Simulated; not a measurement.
Reactions of `O=C(O)c1ccc2ccccc2c1`.

Isolated molecules relaxed with PBE0-D4/def2-TZVP; ΔE leaves out vibrations. CCSD(T)/CBS is the MP2 limit (def2-TZVPP, def2-QZVPP) plus CCSD(T) − MP2 in def2-TZVPP, frozen cores. This one scheme is used for every species, atoms too. For atomizations the MP2-based limit and the directly extrapolated one differ by several kJ/mol either way, and by 10 to 25 for some Ge, Se and Sn compounds, so smaller differences from it don't rank the levels. No spin–orbit coupling; open shells (•) take unrestricted orbitals. Spin–orbit coupling would lower the free atoms: a little for C, O. def2 core potentials past Kr. For I outer-core shells are correlated without core-valence functions, so the limit isn't a true one: a few kJ/mol of doubt a bond, and 10 to 20 or more in all where bonds break to atoms. Each species was taken in one conformer, which may not be the lowest.

Question: Order these by ΔE at CCSD(T)/CBS, lowest first. (An estimate is asked.)
A. `O=C(O)c1ccc2ccccc2c1` + HCl → `Clc1ccc2ccccc2c1` + `O=CO`
B. `O=C(O)c1ccc2ccccc2c1` + HI → `Ic1ccc2ccccc2c1` + `O=CO`
C. `O=C(O)c1ccc2ccccc2c1` → 11 C• + 8 H• + 2 O•
D. `O=C(O)c1ccc2ccccc2c1` + H₂ → `O=CO` + `c1ccc2ccccc2c1`
E. `O=C(O)c1ccc2ccccc2c1` + `CBO` → `CBOC(=O)O` + `c1ccc2ccccc2c1`

Answer: D (-0.18 eV), E (+0.34 eV), B (+0.42 eV), A (+0.61 eV), C (+110.25 eV).

Largest T1 diagnostic: 0.016, for `O=CO`.

Wall times of runs on species here (2 to 21 atoms): CCSD(T)/def2-QZVPP single point (4 runs), 0.15 s to 8 min each on 2 threads; CCSD(T)/def2-TZVPP single point (10 runs), 0.1 s to 3.3 min each on 2 to 5 threads, plus one NVIDIA H100 GPU for 4 of the runs. They ran on various AMD EPYC and Arm Neoverse processors (where recorded). Some hosts and some GPUs were shared with other jobs. The program was a development build.
